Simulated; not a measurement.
The numbers below are computed, except where a source is named.
Spin polarisation of the 5f8 shell in Bk3+. Start: [Rn] 5f(up 4, down 4); electrons of 5f are moved from spin down to spin up, other shells keep equal spins. Level of theory: scalar-relativistic Kohn-Sham, LDA (Slater exchange, Perdew-Wang correlation), spin-polarised, spherical densities, finite nucleus; Fermi nuclear charge, rms radius of each element as measured or else 0.836 A^(1/3) + 0.57 fm (a radial shooting solver on a logarithmic mesh with Libxc functionals).

| moment (Bohr magnetons) | E - E(0) (eV) | e(5f up) (eV) | e(5f down) (eV) | 6p down minus up (eV) | 6s down minus up (eV) | 5d down minus up (eV) |
|---|---|---|---|---|---|---|
| 0 | 0.000 | -32.069 | -32.069 | 0.000 | 0.000 | 0.000 |
| 1 | -0.137 | -32.335 | -31.786 | 0.372 | 0.507 | 0.571 |
| 2 | -0.549 | -32.583 | -31.484 | 0.744 | 1.015 | 1.142 |
| 3 | -1.236 | -32.814 | -31.165 | 1.118 | 1.524 | 1.714 |
| 4 | -2.199 | -33.028 | -30.826 | 1.494 | 2.036 | 2.286 |
| 5 | -3.438 | -33.223 | -30.468 | 1.872 | 2.552 | 2.859 |
| 6 | -4.955 | -33.401 | -30.090 | 2.254 | 3.071 | 3.433 |

At moment 6 the spin-polarisation energy is -4.955 eV and the 5f exchange splitting 3.311 eV, that is 0.552 eV per Bohr magneton; E = -I m^2/4 would give I = 0.551 eV.

Time and hardware: 7 timed runs behind this took 0.32 s of wall time each, on one thread (processor not recorded).
